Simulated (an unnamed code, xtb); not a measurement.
**Relative energy of two structures of CH5MoNOS2**

We compare I, a singlet given by its coordinates, with II, a singlet given by its coordinates. Both are isolated molecules in the gas phase, relaxed with PBE0-D4/def2-SVP.

I (Å):

```xyz
11

C    -0.3971    0.9127    2.0981
Mo   -0.6111    0.4011   -0.8896
N    -0.9306   -1.2663   -1.7572
O    -0.5862    0.1633    0.9359
S     1.2613    1.1661   -1.4973
S    -2.1552    1.7564   -1.3790
H    -0.4764    0.2458    2.9712
H     0.6006    1.3851    2.0978
H    -1.1638    1.7025    2.1803
H    -0.1916   -1.8652   -2.1163
H    -1.8499   -1.5747   -2.0629
```

Close contacts (Å): C1–O4 1.40, Mo2–N3 1.91, Mo2–O4 1.84, Mo2–S5 2.11, Mo2–S6 2.11, C1–H7 1.10, C1–H8 1.10, C1–H9 1.10, Mo2–H10 2.61, Mo2–H11 2.61, N3–H10 1.02, N3–H11 1.02.

II (Å):

```xyz
11

C    -0.5389   -1.1978    1.6160
Mo    0.5199    0.8937   -0.3379
N     0.2547    0.3758   -2.1543
O     0.3829   -0.5575    0.7858
S     2.4430    1.7543   -0.1737
S    -1.0024    2.2628    0.1738
H    -0.0188   -1.5814    2.5086
H    -1.0005   -2.0481    1.0865
H    -1.3334   -0.5005    1.9338
H    -0.6515    0.3691   -2.6146
H     1.0103    0.1726   -2.8032
```

Close contacts (Å): C1–O4 1.40, Mo2–N3 1.91, Mo2–O4 1.84, Mo2–S5 2.11, Mo2–S6 2.11, C1–H7 1.10, C1–H8 1.10, C1–H9 1.10, Mo2–H10 2.61, Mo2–H11 2.61, N3–H10 1.02, N3–H11 1.02.

**Question.** Estimate which is lower in electronic energy at CCSD(T)/def2-SVP + ΔMP2/def2-TZVPP, and by roughly how much.

**Answer.** CCSD(T)/def2-SVP + ΔMP2/def2-TZVPP gives E(II) − E(I) = +0.02 kJ/mol, slightly favouring structure I, which is too small a margin to settle the true order.

How the difference moves with the method:

| level | geometry | E(II) − E(I) (kJ/mol) | departure from the last row (kJ/mol) | job, with rough time for the two |
| --- | --- | --- | --- | --- |
| PBE0-D4/def2-SVP | PBE0-D4/def2-SVP | +0.70 | +0.68 | optimisation, 2.7 min |
| HF/def2-SVP | PBE0-D4/def2-SVP | +0.70 | +0.68 | part of the CCSD(T) run |
| MP2/def2-SVP | PBE0-D4/def2-SVP | −0.18 | −0.20 | part of the CCSD(T) run |
| CCSD(T)/def2-SVP | PBE0-D4/def2-SVP | −0.09 | −0.11 | single point |
| CCSD(T)/def2-SVP + ΔMP2/def2-TZVPP | PBE0-D4/def2-SVP | +0.02 |  | single point, 3.2 min |

The largest departure from CCSD(T)/def2-SVP + ΔMP2/def2-TZVPP is that of HF/def2-SVP, 0.68 kJ/mol. Levels run at GFN2-xTB geometries aren't shown. The last row adds to CCSD(T) the change of the MP2 difference between the two basis sets, here +0.11 kJ/mol.

With thermal terms from frequencies at re-optimised GFN2-xTB minima (ideal gas, soft modes damped towards free rotors, one conformer each, 298.15 K, 1 atm): on the last row, ΔE + ΔZPE = +0.04, ΔH = +0.02, ΔG = +0.05 kJ/mol.

The T1 diagnostic of structures I and II is large, so the coupled-cluster value is less sure. The correlated steps freeze 13 core orbitals. Atoms past krypton carry core potentials in the def2 sets and no spin–orbit term is included. Programs: unnamed code, xtb 6.7.1; the last row on 2 threads of Arm Neoverse V1 on a shared host.
